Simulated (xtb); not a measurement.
xtb input (GFN2-xTB):

```bash
xtb mol.xyz --gfn 2 --ohess tight --chrg 0 --uhf 1
```
mol.xyz:
```
3

N      0.03397126    -0.00044340    -0.34387409
O      1.06012780     0.29426302     0.19649463
O     -1.04303466    -0.28077470     0.11919394
```

End of the output:

```
    mode    ω/cm⁻¹     T·S(HO)/kcal·mol⁻¹    T·S(FR)/kcal·mol⁻¹   T·S(vib)
   ------------------------------------------------------------------------
   ------------------------------------------------------------------------

   temp. (K)  partition function   enthalpy   heat capacity  entropy
                                   cal/mol     cal/K/mol   cal/K/mol   J/K/mol
 298.15  VIB   1.05                   88.648      1.037      0.387
         ROT  0.201E+04              888.752      2.981     18.094
         INT  0.210E+04              977.400      4.018     18.482
         TR   0.302E+27             1481.254      4.968     37.387
         TOT                        2458.6539     8.9860    55.8684   233.7534

       T/K    H(0)-H(T)+PV         H(T)/Eh          T*S/Eh         G(T)/Eh
   ------------------------------------------------------------------------
    298.15    0.391811E-02    0.130535E-01    0.265449E-01   -0.134914E-01
Note: The following floating-point exceptions are signalling: IEEE_DENORMAL
normal termination of xtb
   ------------------------------------------------------------------------

         :::::::::::::::::::::::::::::::::::::::::::::::::::::
         ::                  THERMODYNAMIC                  ::
         :::::::::::::::::::::::::::::::::::::::::::::::::::::
         :: total free energy         -10.919593142429 Eh   ::
         ::.................................................::
         :: total energy              -10.906101737411 Eh   ::
         :: zero point energy           0.009135365299 Eh   ::
         :: G(RRHO) w/o ZPVE           -0.022626770317 Eh   ::
         :: G(RRHO) contrib.           -0.013491405018 Eh   ::
         :::::::::::::::::::::::::::::::::::::::::::::::::::::

optimized geometry written to: xtbopt.xyz

           -------------------------------------------------
          | TOTAL ENERGY              -10.906101737411 Eh   |
          | TOTAL ENTHALPY            -10.893048257713 Eh   |
          | TOTAL FREE ENERGY         -10.919593142429 Eh   |
          | GRADIENT NORM               0.000060427533 Eh/α |
          | HOMO-LUMO GAP               1.311365356559 eV   |
           -------------------------------------------------

------------------------------------------------------------------------
------------------------------------------------------------------------
 total:
 SCF:
 ANC optimizer:
 analytical hessian:
```
